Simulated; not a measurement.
Reactions of `CO[Si]C`.

Gas-phase electronic energies from the program, PBE0-D4/def2-TZVP geometries. CCSD(T)/CBS adds triple-zeta CCSD(T) − MP2 to the extrapolated MP2 energy (def2 sets, frozen cores). This one scheme is used for every species. Triplets are unrestricted, without spin–orbit coupling. Elements past krypton have def2 core potentials. For Br, I outer-core shells are correlated without core-valence functions, which leaves a few kJ/mol of doubt a bond. Scalar relativity is left out up to krypton. One conformer a species, not always the lowest.

(1) Order these by ΔE at CCSD(T)/CBS, lowest first. (An estimate is asked.)
A. `CO[Si]C` + CH₃OH → `CO[Si]OC` + CH₄
B. `CO[Si]C` + `C=C(N)I` → `CO[Si]N` + `C=C(C)I`
C. `CO[Si]C` → `O=CC[SiH3]`
D. `CO[Si]C` → `CC(=O)[SiH3]`
E. `CO[Si]C` + HCl → `C[Si]Cl` + CH₃OH
F. `CO[Si]C` → `[CH2]` (triplet) + `CO[SiH]`
G. `CO[Si]C` + HBr → `CO[Si]Br` + CH₄
H. `CO[Si]C` + dimethylamine → `C[Si]N(C)C` + CH₃OH

Largest T1 diagnostic: 0.015, for `CO[SiH]`.

## Answers

(1) G (-165.3 kJ/mol), A (-153.9 kJ/mol), B (-141.6 kJ/mol), E (+1.1 kJ/mol), H (+12.8 kJ/mol), C (+29.5 kJ/mol), D (+46.3 kJ/mol), F (+478.7 kJ/mol).

Wall-clock times of runs on species here (2 to 14 atoms): PBE0-D4/def2-TZVP relaxation (17 runs), 0.65 to 61 s each; PBE0-D4/def2-TZVP vibrational analysis (16 runs), 1.5 s to 3.1 min each. They ran on 2 to 4 threads of various AMD EPYC, Arm Neoverse and Intel Xeon processors (where recorded). Some hosts were shared, and the program was a development build.
